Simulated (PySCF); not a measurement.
**17O chemical shifts**

[PySCF 2.14: GIAO PBE0/pcSseg-1 shieldings; structure optimised with GFN2-xTB; one computed conformer; equivalent nuclei averaged; no relativistic terms; isolated molecule]

Shieldings were converted by a linear fit to measured shifts: 17O (scatter 10.7 ppm rms, 12.2 ppm with the 3 outliers that the fit left out vs liquid water, solution or neat liquid). Occasional misses reach two or three times the rms, and more in compound classes unlike the fitted ones.

Q: Give the 17O shifts of `CC#C[SiH2]O/C(C#N)=C/C`, `O=C/C=C(\O[SiH3])OC(F)F`, `C#CC(=O)O[Si@H](C)OC`, `C#CC[SiH2]/C=C(/C#N)OC`, `CC[Si@H]1C(=O)C=C1CC#N`, `CN(C)[Si](O)(O)OC=O`, `CO[Si@](N)(O)OC(C)=O`.

A: 
```json
{"compound": "CC#C[SiH2]O/C(C#N)=C/C", "environment": "oxygen bonded to C, Si", "δ (ppm)": "54.0"}
{"compound": "[O:1]=[CH:2]/[CH:3]=[C:4](\\[O:5][SiH3:6])[O:7][CH:8]([F:9])[F:10]", "environment": "O1: aldehyde oxygen", "δ (ppm)": "564.1"}
{"compound": "[O:1]=[CH:2]/[CH:3]=[C:4](\\[O:5][SiH3:6])[O:7][CH:8]([F:9])[F:10]", "environment": "O7: ether oxygen", "δ (ppm)": "140.6"}
{"compound": "[O:1]=[CH:2]/[CH:3]=[C:4](\\[O:5][SiH3:6])[O:7][CH:8]([F:9])[F:10]", "environment": "O5: oxygen bonded to C, Si", "δ (ppm)": "62.5"}
{"compound": "[CH:1]#[C:2][C:3](=[O:4])[O:5][Si@H:6]([CH3:7])[O:8][CH3:9]", "environment": "O4: carbonyl oxygen", "δ (ppm)": "391.4"}
{"compound": "[CH:1]#[C:2][C:3](=[O:4])[O:5][Si@H:6]([CH3:7])[O:8][CH3:9]", "environment": "O5: oxygen bonded to C, Si", "δ (ppm)": "171.6"}
{"compound": "[CH:1]#[C:2][C:3](=[O:4])[O:5][Si@H:6]([CH3:7])[O:8][CH3:9]", "environment": "O8: oxygen bonded to C, Si", "δ (ppm)": "-17.4"}
{"compound": "C#CC[SiH2]/C=C(/C#N)OC", "environment": "ether oxygen", "δ (ppm)": "62.9"}
{"compound": "CC[Si@H]1C(=O)C=C1CC#N", "environment": "carbonyl oxygen", "δ (ppm)": "656.6"}
{"compound": "[CH3:1][N:2]([CH3:3])[Si:4]([OH:5])([OH:6])[O:7][CH:8]=[O:9]", "environment": "O9: carbonyl oxygen", "δ (ppm)": "364.8"}
{"compound": "[CH3:1][N:2]([CH3:3])[Si:4]([OH:5])([OH:6])[O:7][CH:8]=[O:9]", "environment": "O7: oxygen bonded to C, Si", "δ (ppm)": "170.5"}
{"compound": "[CH3:1][N:2]([CH3:3])[Si:4]([OH:5])([OH:6])[O:7][CH:8]=[O:9]", "environment": "O5/6: oxygen bonded to Si, H (×2)", "δ (ppm)": "10.3"}
{"compound": "[CH3:1][O:2][Si@:3]([NH2:4])([OH:5])[O:6][C:7]([CH3:8])=[O:9]", "environment": "O9: carbonyl oxygen", "δ (ppm)": "359.3"}
{"compound": "[CH3:1][O:2][Si@:3]([NH2:4])([OH:5])[O:6][C:7]([CH3:8])=[O:9]", "environment": "O6: oxygen bonded to C, Si", "δ (ppm)": "191.7"}
{"compound": "[CH3:1][O:2][Si@:3]([NH2:4])([OH:5])[O:6][C:7]([CH3:8])=[O:9]", "environment": "O5: oxygen bonded to Si, H", "δ (ppm)": "9.1"}
{"compound": "[CH3:1][O:2][Si@:3]([NH2:4])([OH:5])[O:6][C:7]([CH3:8])=[O:9]", "environment": "O2: oxygen bonded to C, Si", "δ (ppm)": "-20.8"}
```

Time and hardware: 7 timed runs behind this (PBE0/pcSseg-1 NMR shielding; inputs of 16 to 19 atoms) took 64 to 89 s of wall time each (median 69 s), on one thread of Arm Neoverse N1 or Arm Neoverse V1. The hosts were shared with other jobs.
